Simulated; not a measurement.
Mulliken charges of CH5NSZn, SMILES `C[S][Zn][NH2]` from r2SCAN/def2-TZVPP (PBE0-D4/def2-TZVP geometry).

| atom | x (Å) | y (Å) | z (Å) | charge (e) |
| --- | --- | --- | --- | --- |
| C1 | 0.525 | 1.622 | -1.163 | -0.134 |
| S2 | 1.429 | 0.055 | -0.923 | -0.280 |
| Zn3 | 0.148 | -1.021 | 0.433 | 0.349 |
| N4 | -1.002 | -1.841 | 1.573 | -0.486 |
| H5 | 1.126 | 2.222 | -1.846 | 0.080 |
| H6 | 0.413 | 2.171 | -0.229 | 0.084 |
| H7 | -0.452 | 1.459 | -1.614 | 0.084 |
| H8 | -0.695 | -2.006 | 2.521 | 0.151 |
| H9 | -1.492 | -2.661 | 1.248 | 0.151 |

Problem. By hand: the dipole of these point charges (1 e Å = 4.8032 D).

Solution. Σ q r = (-0.175, 0.084, 0.068) e Å, of length 0.206 e Å = 0.99 D.

Problem. How does the dipole of the full density compare? (Best estimate.)

Solution. Computed: (-0.192, 0.000, 0.120) e Å, 1.09 D; the point charges give 0.91 times that, at 26° from its direction.

Point charges leave out the atoms' own dipoles, such as those of lone pairs, and Mulliken's split depends on the basis, so the two needn't agree.

Wall-clock times of runs on this molecule (9 atoms): PBE0-D4/def2-TZVPP single point, 3.1 s; PBE0-D4/def2-TZVP relaxation, 47 s; PBE0-D4/def2-TZVP vibrational analysis, 2 min. They ran on 4 threads of Arm Neoverse V1. The hosts were shared with other jobs. The program was a development build.
